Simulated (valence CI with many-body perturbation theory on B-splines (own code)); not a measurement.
# Fr48+: E2, M1 decay

Calculated by valence CI with perturbative core correlation (CI+MBPT): three valence electrons over a frozen Dirac-Fock core [Kr], a basis of 7 s, 7 p, 8 d, 6 f, 4 g, 1 h functions for each j, with the one-electron correlation potential Σ1, the two-electron term Σ2, the three-electron term Σ3, Breit, model QED; selected CI, second order for the rest, scaled by the run's own slope (own B-spline code, finite nucleus).

The last digits are not significant, and no measured levels were compared; by estimate large intervals hold to a few tenths of a per cent, small ones and those within an open d or f shell to about a per cent. The list stops below the first excitations out of the core.

Lines 1 to 50 of 51 in falling wavelength, among levels below 166.18 eV, chosen from the decays that carry over 1 % of a level's rate. Wavelengths and rates use the calculated energies. Electric multipoles are in the length gauge, E1 and E2 with the static RPA response of the core. Weak lines are less certain than strong ones. Lines between different terms over intervals too small for the method are left out, as are lines whose strength nearly cancels. The highest levels of a list are the least certain.

Levels are named by their leading jj configuration (3d3/2^4 stands for four electrons in 3d with j = 3/2), which in mixed levels can hold well under half, so a name can repeat and another be missing. Letters in brackets count levels of one name in rising energy.

```tsv
λ vac (nm)	Upper	Lower	Type	A (s⁻¹)	Branch %
236.4	(4d3/2^2 4d5/2) J=9/2	(4d3/2^2 4d5/2) J=5/2 [a]	E2	2.10e-04	100.0
236.4	(4d3/2^2 4d5/2) J=7/2	(4d3/2^2 4d5/2) J=5/2 [a]	M1	8.36e+02	63.9
106.9	(4d3/2^2 4d5/2) J=5/2 [b]	(4d3/2^2 4d5/2) J=7/2	M1	8.84e+02	1.4
88.05	(4d3/2^2 4d5/2) J=5/2 [b]	(4d3/2^2 4d5/2) J=3/2	M1	3.42e+03	5.3
73.63	(4d3/2^2 4d5/2) J=5/2 [b]	(4d3/2^2 4d5/2) J=5/2 [a]	M1	1.25e+03	1.9
39.09	(4d5/2^3) J=3/2	(4d3/2 4d5/2^2) J=3/2 [b]	M1	4.42e+04	2.8
39.00	(4d3/2 4d5/2^2) J=3/2 [a]	(4d3/2^2 4d5/2) J=5/2 [b]	M1	3.44e+04	2.3
36.88	(4d3/2 4d5/2^2) J=5/2 [a]	(4d3/2^2 4d5/2) J=5/2 [b]	M1	1.78e+05	21.7
33.76	(4d5/2^3) J=5/2	(4d3/2 4d5/2^2) J=3/2 [b]	M1	1.01e+05	5.5
32.33	(4d3/2 4d5/2^2) J=5/2 [b]	(4d3/2^2 4d5/2) J=5/2 [b]	M1	2.29e+05	47.2
32.19	(4d3/2 4d5/2^2) J=7/2 [b]	(4d3/2^2 4d5/2) J=5/2 [b]	M1	6.09e+04	15.8
31.96	(4d3/2 4d5/2^2) J=7/2 [a]	(4d3/2^2 4d5/2) J=7/2	M1	2.48e+05	19.0
31.59	(4d5/2^3) J=9/2	(4d3/2 4d5/2^2) J=11/2	M1	5.46e+04	3.6
31.26	(4d3/2^2 4d5/2) J=5/2 [a]	(4d3/2^3) J=3/2	M1	7.45e+05	100.0
29.98	(4d3/2 4d5/2^2) J=9/2	(4d3/2^2 4d5/2) J=7/2	M1	2.80e+05	36.5
29.97	(4d3/2 4d5/2^2) J=9/2	(4d3/2^2 4d5/2) J=9/2	M1	4.87e+05	63.4
29.77	(4d5/2^3) J=3/2	(4d3/2 4d5/2^2) J=5/2 [b]	M1	5.25e+04	3.3
29.22	(4d3/2^2 4d5/2) J=3/2	(4d3/2^3) J=3/2	M1	5.84e+05	99.9
28.73	(4d3/2 4d5/2^2) J=3/2 [a]	(4d3/2^2 4d5/2) J=1/2	M1	1.56e+05	10.5
28.21	(4d5/2^3) J=9/2	(4d3/2 4d5/2^2) J=9/2	M1	6.00e+05	39.6
28.15	(4d3/2 4d5/2^2) J=7/2 [a]	(4d3/2^2 4d5/2) J=5/2 [a]	M1	1.06e+06	80.8
27.76	(4d3/2 4d5/2^2) J=1/2	(4d3/2^2 4d5/2) J=1/2	M1	9.24e+05	93.6
27.60	(4d3/2^2 4d5/2) J=7/2	(4d3/2^3) J=3/2	E2	4.72e+02	36.1
27.46	(4d3/2^2 4d5/2) J=1/2	(4d3/2^3) J=3/2	M1	2.18e+05	99.3
27.42	(4d3/2 4d5/2^2) J=5/2 [a]	(4d3/2^2 4d5/2) J=7/2	M1	3.14e+04	3.8
27.03	(4d3/2 4d5/2^2) J=3/2 [a]	(4d3/2^2 4d5/2) J=3/2	M1	8.99e+05	60.6
26.91	(4d3/2 4d5/2^2) J=11/2	(4d3/2^2 4d5/2) J=9/2	M1	3.01e+05	99.8
26.74	(4d5/2^3) J=3/2	(4d3/2 4d5/2^2) J=5/2 [a]	M1	5.07e+05	32.1
26.67	(4d5/2^3) J=5/2	(4d3/2 4d5/2^2) J=7/2 [b]	M1	1.74e+05	9.5
26.65	(4d5/2^3) J=9/2	(4d3/2 4d5/2^2) J=7/2 [a]	M1	8.45e+05	55.9
26.58	(4d5/2^3) J=5/2	(4d3/2 4d5/2^2) J=5/2 [b]	M1	2.77e+05	15.0
26.55	(4d5/2^3) J=3/2	(4d3/2 4d5/2^2) J=1/2	M1	3.85e+05	24.3
26.17	(4d3/2 4d5/2^2) J=1/2	(4d3/2^2 4d5/2) J=3/2	M1	5.90e+04	6.0
25.99	(4d3/2 4d5/2^2) J=5/2 [a]	(4d3/2^2 4d5/2) J=3/2	M1	5.23e+05	63.8
25.72	(4d5/2^3) J=3/2	(4d3/2 4d5/2^2) J=3/2 [a]	M1	5.87e+05	37.1
25.68	(4d3/2 4d5/2^2) J=3/2 [b]	(4d3/2^2 4d5/2) J=5/2 [b]	M1	4.80e+05	67.4
25.49	(4d3/2 4d5/2^2) J=3/2 [a]	(4d3/2^2 4d5/2) J=5/2 [a]	M1	3.90e+05	26.3
24.82	(4d3/2 4d5/2^2) J=5/2 [b]	(4d3/2^2 4d5/2) J=7/2	M1	2.32e+05	47.8
24.74	(4d3/2 4d5/2^2) J=7/2 [b]	(4d3/2^2 4d5/2) J=7/2	M1	1.63e+05	42.5
24.74	(4d3/2 4d5/2^2) J=7/2 [b]	(4d3/2^2 4d5/2) J=9/2	M1	1.31e+05	34.0
24.57	(4d3/2 4d5/2^2) J=5/2 [a]	(4d3/2^2 4d5/2) J=5/2 [a]	M1	8.55e+04	10.4
24.13	(4d5/2^3) J=5/2	(4d3/2 4d5/2^2) J=5/2 [a]	M1	4.72e+05	25.6
23.30	(4d5/2^3) J=5/2	(4d3/2 4d5/2^2) J=3/2 [a]	M1	5.30e+05	28.8
22.46	(4d3/2 4d5/2^2) J=5/2 [b]	(4d3/2^2 4d5/2) J=5/2 [a]	M1	2.06e+04	4.2
22.40	(4d3/2 4d5/2^2) J=7/2 [b]	(4d3/2^2 4d5/2) J=5/2 [a]	M1	2.49e+04	6.5
21.94	(4d3/2^2 4d5/2) J=5/2 [b]	(4d3/2^3) J=3/2	M1	5.78e+04	90.1
21.94	(4d3/2^2 4d5/2) J=5/2 [b]	(4d3/2^3) J=3/2	E2	7.75e+02	1.2
21.45	(4d5/2^3) J=5/2	(4d3/2 4d5/2^2) J=7/2 [a]	M1	2.80e+05	15.2
20.79	(4d3/2 4d5/2^2) J=3/2 [b]	(4d3/2^2 4d5/2) J=1/2	M1	1.10e+04	1.5
19.88	(4d3/2 4d5/2^2) J=3/2 [b]	(4d3/2^2 4d5/2) J=3/2	M1	7.40e+04	10.4
```

Time and hardware: the run behind this took 42 s of wall time on one thread of Intel Xeon at 2.3 GHz. The host was shared with other jobs.
